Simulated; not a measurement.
C9H16Hf⁺, that is Hf(C5H4Me)Me3 with one electron fewer. The state is a doublet with charge 1. Geometry r2SCAN-D4/def2-SVP, that of the neutral singlet; atoms count from 1.

Cartesian coordinates in Å:
```
Hf 0.7411 0.0271 -0.0739
C -1.8032 0.0396 0.1472
C -2.5192 -1.1979 0.5958
C -1.3098 1.0799 0.9867
C -0.7233 2.0805 0.1621
C -0.8428 1.6632 -1.1871
C -1.5053 0.4024 -1.1965
H -2.4114 -2.0134 -0.1346
H -3.5985 -0.9980 0.7117
H -2.1472 -1.5539 1.5691
H -1.3757 1.1020 2.0752
H -0.2400 2.9953 0.5088
H -0.4744 2.2030 -2.0602
H -1.7451 -0.1911 -2.0799
C 1.3115 -0.5000 2.0171
H 0.6019 -1.1611 2.5481
H 1.4817 0.3784 2.6675
H 2.2755 -1.0469 1.9584
C 2.4555 1.2094 -0.8688
H 3.3808 0.6324 -0.6622
H 2.5904 2.2074 -0.4130
H 2.4118 1.3585 -1.9643
C 0.8199 -1.9062 -1.1832
H 0.7075 -1.8137 -2.2794
H 0.0896 -2.6648 -0.8452
H 1.8286 -2.3323 -0.9997
```

In the def2 sets Hf takes a core potential; there is no spin–orbit coupling. Single mean-field runs in def2-TZVP are fitted with def2-universal-jkfit.

Question: Estimate the Mulliken populations from the PBE0/def2-TZVP orbitals of the program.

Answer: 
```tsv
atom	charge (e)	spin (α − β)	d electrons
Hf1	0.82	0.04	2.03
C2	0.08	0.22	–
C3	-0.40	0.00	–
C4	-0.16	0.00	–
C5	-0.08	0.12	–
C6	-0.08	0.20	–
C7	-0.14	-0.05	–
H8	0.17	0.00	–
H9	0.20	0.02	–
H10	0.17	0.01	–
H11	0.19	0.00	–
H12	0.20	-0.01	–
H13	0.20	-0.01	–
H14	0.19	0.00	–
C15	-0.73	0.07	–
H16	0.18	0.00	–
H17	0.18	0.00	–
H18	0.18	0.00	–
C19	-0.63	0.27	–
H20	0.20	-0.01	–
H21	0.20	0.00	–
H22	0.20	0.00	–
C23	-0.69	0.10	–
H24	0.19	0.00	–
H25	0.18	0.00	–
H26	0.19	0.00	–
```
Mulliken values depend strongly on the basis.

Question: Where does the spin sit?

Answer: Summed by element: Hf 0.04, C 0.94, H 0.02, of 1 unpaired in all. Largest on single atoms: C19 0.27, C2 0.22, C6 0.20.

Question: And the Mayer bond orders between heavy atoms (over 0.3)?

Answer: Hf1–C4 0.31 (2.54 Å); Hf1–C5 0.32 (2.53 Å); Hf1–C6 0.32 (2.53 Å); Hf1–C15 0.99 (2.23 Å); Hf1–C19 0.87 (2.23 Å); Hf1–C23 0.98 (2.23 Å); C2–C3 1.01 (1.50 Å); C2–C4 1.14 (1.42 Å); C2–C7 1.16 (1.42 Å); C4–C5 1.34 (1.42 Å); C5–C6 1.11 (1.42 Å); C6–C7 1.32 (1.42 Å).
